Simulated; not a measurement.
The numbers below are computed, except where a source is named.
Minus the highest occupied eigenvalue as an estimate of the ionisation energy, Fm60+ to Fm79+. The LB94 potential has the -1/r tail that LDA and GGA lack but no energy functional. Code: a radial shooting solver on a logarithmic mesh with Libxc functionals. Model: Dirac Kohn-Sham, LB94 model potential, spin-unpolarised, spherical densities, finite nucleus; open shells fill j = l - 1/2 first; Fermi nuclear charge, rms radius 5.89 fm (estimated from 0.836 A^(1/3) + 0.57 fm).

species      configuration   HOMO  -e(HOMO) (eV)  <r> (bohr)  IE, NIST (eV)    kind
Fm60+             [Kr] 4d4  4d3/2         3986.7       0.269           3986  theory
Fm61+             [Kr] 4d3  4d3/2         4073.8       0.268           4070  theory
Fm62+             [Kr] 4d2  4d3/2         4161.5       0.266           4160  theory
Fm63+             [Kr] 4d1  4d3/2         4249.8       0.265           4245  theory
Fm64+                 [Kr]  4p3/2         4594.7       0.278           4586  theory
Fm65+    [Ar] 3d10 4s2 4p5  4p3/2         4679.9       0.277           4670  theory
Fm66+    [Ar] 3d10 4s2 4p4  4p3/2         4765.8       0.276           4760  theory
Fm67+    [Ar] 3d10 4s2 4p3  4p3/2         4852.2       0.274           4840  theory
Fm68+    [Ar] 3d10 4s2 4p2  4p1/2         5450.5       0.246           5420  theory
Fm69+    [Ar] 3d10 4s2 4p1  4p1/2         5547.1       0.245           5510  theory
Fm70+        [Ar] 3d10 4s2  4s1/2         5807.8       0.250           5760  theory
Fm71+        [Ar] 3d10 4s1  4s1/2         5904.0       0.249           5860  theory
Fm72+            [Ar] 3d10  3d5/2         9168.2       0.123           9200  theory
Fm73+             [Ar] 3d9  3d5/2         9358.3       0.122           9370  theory
Fm74+             [Ar] 3d8  3d5/2         9550.0       0.121           9570  theory
Fm75+             [Ar] 3d7  3d5/2         9743.1       0.121           9770  theory
Fm76+             [Ar] 3d6  3d5/2         9937.7       0.120           9970  theory
Fm77+             [Ar] 3d5  3d5/2        10133.7       0.119          10160  theory
Fm78+             [Ar] 3d4  3d3/2        10641.8       0.113          10660  theory
Fm79+             [Ar] 3d3  3d3/2        10849.1       0.113          10860  theory

Reference values: NIST Atomic Spectra Database (exp. = measured, semi-emp. = semi-empirical, theory = theoretical value adopted there). Spin polarisation and multiplet splitting are left out.

Beside tabulated values, note that spin-unpolarised runs miss the spin-polarisation part of the exchange energy of open shells.

Timing: 20 timed runs behind this needed 0.08 to 0.17 s of wall time each (median 0.13 s), on one thread (processor not recorded).
